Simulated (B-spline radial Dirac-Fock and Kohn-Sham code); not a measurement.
Total and shell-resolved photoionisation of Rf⁴⁺

System: the Rf⁴⁺ ion in the configuration 1s2 2s2 2p6 3s2 3p6 3d10 4s2 4p6 4d10 4f14 5s2 5p6 5d10 5f14 6s2 6p6 (predicted ground configuration).

Level of theory: a relativistic central-field model (Hartree-Slater potential of the initial state, Latter tail, multipole expansion of the photon field, Dirac-Fock thresholds); a B-spline atomic structure program.

Computed thresholds (eV): K 156846.1, L1 31023.4, L2 30019.2, L3 22917.9, M1 8238.4, M2 7777.5, M3 6077.4, M4 5374.8, M5 5062.1, N1 2315.6, N2 2098.8, N3 1625.6, N4 1288.5, N5 1206.5, N6 761.5, N7 738.9, O1 592.5, O2 499.5, O3 375.2, O4 238.4, O5 219.9, O6 64.12, O7 61.22, P1 127.0, P2 95.22, P3 72.73.

| photon energy (eV) | total (b) | K (%) | L (%) | M (%) | N (%) | O (%) | P (%) |
| --- | --- | --- | --- | --- | --- | --- | --- |
| 96.4 | 2.661e+07 | – | – | – | – | 94.0 | 6.0 |
| 122 | 2.233e+07 | – | – | – | – | 96.4 | 3.6 |
| 161 | 8.947e+06 | – | – | – | – | 94.9 | 5.1 |
| 169 | 6.993e+06 | – | – | – | – | 94.2 | 5.8 |
| 282 | 761700 | – | – | – | – | 81.9 | 18.1 |
| 300 | 656500 | – | – | – | – | 81.2 | 18.8 |
| 1253.6 | 2.653e+06 | – | – | – | 83.3 | 16.1 | 0.6 |
| 5020 | 153600 | – | – | – | 81.3 | 17.6 | 1.2 |
| 6000 | 303700 | – | – | 66.9 | 26.7 | 6.0 | 0.4 |
| 12000 | 68680 | – | – | 73.5 | 20.9 | 5.1 | 0.5 |
| 17479.3 | 26580 | – | – | 73.3 | 20.8 | 5.2 | 0.6 |
| 30000 | 14640 | – | 54.8 | 33.1 | 9.3 | 2.4 | 0.3 |
| 40000 | 11860 | – | 73.5 | 19.4 | 5.5 | 1.4 | 0.2 |
| 47900 | 7504 | – | 73.8 | 19.1 | 5.4 | 1.4 | 0.2 |
| 150000 | 381.9 | – | 74.5 | 18.5 | 5.2 | 1.4 | 0.3 |
